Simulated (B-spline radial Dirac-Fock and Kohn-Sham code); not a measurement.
# Ionisation of each subshell: Zr³⁺

System: zirconium as Zr³⁺, configuration [Kr] 4d1, inside a Watson sphere of charge -3 and radius 2.4 Å (a model of the Madelung potential; inside it an electron's potential energy is raised by 18.0 eV); nuclear rms radius 4.2694 fm (A = 90).

Input file task.json (cfg lists n, l and occupation; rrms is the nuclear radius in fm):

```json
{"items": [{
  "Z": 40,
  "q": 3,
  "cfg": [[1, 0, 2], [2, 0, 2], [2, 1, 6], [3, 0, 2], [3, 1, 6], [3, 2, 10], [4, 0, 2], [4, 1, 6], [4, 2, 1]],
  "A": 90,
  "rrms": 4.2694,
  "watson": [-3, 2.4],
  "do": ["binding"]
}]}
```

Run with: `python xray_run.py task.json out`

Level of theory: Dirac-Fock (average of configuration) total-energy differences with a finite nucleus, the Breit interaction including its frequency dependence, and self-energy and vacuum-polarisation corrections; a B-spline atomic structure program. Electron correlation is not included. Energies are counted from the vacuum level.

All terms are in eV, carry their sign (relaxation lowers the binding energy) and add up to the binding energy; ⟨r⟩ is the mean radius of the orbital in the initial state.

```csv
subshell,−ε (Koopmans),relaxation,Breit,QED,binding energy,⟨r⟩ (bohr)
K (1s),18119.7,-54.65,-31.00,-15.37,18018.6,0.037
L1 (2s),2590.7,-26.86,-2.53,-1.76,2559.5,0.162
L2 (2p1/2),2363.6,-29.65,-4.36,0.18,2329.8,0.139
L3 (2p3/2),2277.2,-28.98,-2.88,0.00,2245.3,0.143
M1 (3s),464.0,-8.33,-0.29,-0.31,455.0,0.455
M2 (3p1/2),377.9,-8.50,-0.55,0.04,368.9,0.453
M3 (3p3/2),363.6,-8.25,-0.30,0.01,355.0,0.463
M4 (3d3/2),212.4,-9.05,-0.09,0.03,203.3,0.449
M5 (3d5/2),209.8,-8.94,0.01,0.03,200.9,0.452
N1 (4s),77.06,-1.28,-0.03,-0.05,75.70,1.211
N2 (4p1/2),50.53,-1.13,-0.06,0.01,49.35,1.329
N3 (4p3/2),48.58,-1.07,-0.02,0.00,47.48,1.355
"N4,5 (4d)",15.70,-0.37,0.01,0.00,15.34,1.851
```

For the deepest level, K (1s), the Breit terms make up -0.172 % of the binding energy, QED -0.085 % and orbital relaxation -0.303 %.

Values without a named source are computed, but for edge energies of neutral atoms, which are taken from tables.
